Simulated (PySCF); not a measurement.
Isomers of C4H5F3, mass 110.034 u with the commonest isotopes. The calculation used PBE0-D3(BJ)/def2-SVP geometry optimisation, gas phase in PySCF. One conformer each, none proved a minimum here; rigid rotors.

Question: Order these by rotational constant B, smallest first.
A. `C1[C@@](F)(C)C1(F)F` (1,1,2-trifluoro-2-methylcyclopropane)
B. `FC(F)(F)C1CC1`
C. `[CH3:1]/[C:2]([F:3])=[C:4](/[F:5])[CH2:6][F:7]` with C2–C4–C6–F7 35°

Answer: B (2155 MHz), C (2216 MHz), A (2546 MHz).

Question: Order these by rotational constant C, largest first.
A. `FC(F)(F)C1CC1`
B. `C[C@]1(F)CC1(F)F` (1,1,2-trifluoro-2-methylcyclopropane)
C. `[CH3:1]/[C:2]([F:3])=[C:4](/[F:5])[CH2:6][F:7]` with C2–C4–C6–F7 35°

Answer: A (2029 MHz), B (1966 MHz), C (1399 MHz).

Question: Order these by out-of-plane moment Σ m c² = (Ia + Ib − Ic)/2, smallest first.
A. 1,1,2-trifluoro-2-methylcyclopropane (`C[C@]1(C(F)(F)C1)F`)
B. `[CH3:1]/[C:2]([F:3])=[C:4](/[F:5])[CH2:6][F:7]` with C2–C4–C6–F7 35°
C. `FC(F)(F)C1CC1`

Answer: B (7.50 u·Å²), A (39.58 u·Å²), C (49.31 u·Å²).

| SMILES | point group | Ia (u·Å²) | Ib (u·Å²) | Ic (u·Å²) | κ | μa (D) | μb (D) | μc (D) |
| --- | --- | --- | --- | --- | --- | --- | --- | --- |
| C/C(F)=C(/F)CF | C1 | 148.03 | 228.09 | 361.12 | -0.19 | 1.12 | 0.85 | 1.04 |
| C[C@]1(F)CC1(F)F | C1 | 137.78 | 198.47 | 257.10 | -0.32 | 1.10 | 1.47 | 1.29 |
| FC(F)(F)C1CC1 | Cs | 113.17 | 234.51 | 249.05 | -0.90 | 2.21 | 0.00 | 0.70 |

Timing: 3 timed runs behind this (PBE0-D3(BJ)/def2-SVP geometry optimisation; inputs of 12 atoms) took 35 to 66 s of wall time each, on one thread of Arm Neoverse V1 (where recorded). Some hosts were shared, so the times are rough.
